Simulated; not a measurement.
Results of a calculation; reference values are marked as such.
Correlation energies from several functionals, in hartree. Species: C4+ [He]; Sn4+ [Kr] 4d10; B+ [He] 2s2; Hg+ [Xe] 4f14 5d10 6s1; Tc [Kr] 4d5 5s2. Code: a radial shooting solver on a logarithmic mesh with Libxc functionals. Model: non-relativistic Kohn-Sham, PBE, spin-polarised, spherical densities, point nucleus. Every spin shell is full or empty, so the densities are truly spherical. Functionals are evaluated on that one density, not self-consistently.

functional        C4+     Sn4+         B+      Hg+       Tc
PW92         -0.17277  -4.5805   -0.25217  -8.2787  -3.9374
VWN5         -0.17369  -4.6009   -0.25314  -8.3126  -3.9554
PZ           -0.17217  -4.5787   -0.25197  -8.2848  -3.9298
Wigner       -0.10707  -2.4909   -0.19358  -4.2706  -2.1822
PBE         -0.046861  -2.5474  -0.091891  -4.8776  -2.1461
LYP         -0.050234  -2.4023   -0.10693  -4.3125  -2.0792
OP (B88)    -0.071567  -2.3539   -0.11254  -4.2309  -2.0034
SCAN        -0.042852  -2.5180  -0.091128  -4.9089  -2.1605
r2SCAN      -0.042852  -2.5316  -0.091379  -4.9228  -2.1775
B95         -0.063895  -3.1235   -0.10625  -6.0461  -2.5959

Timing: 5 timed runs behind this took 0.05 to 0.21 s of wall time each (median 0.14 s), on one thread (processor not recorded).
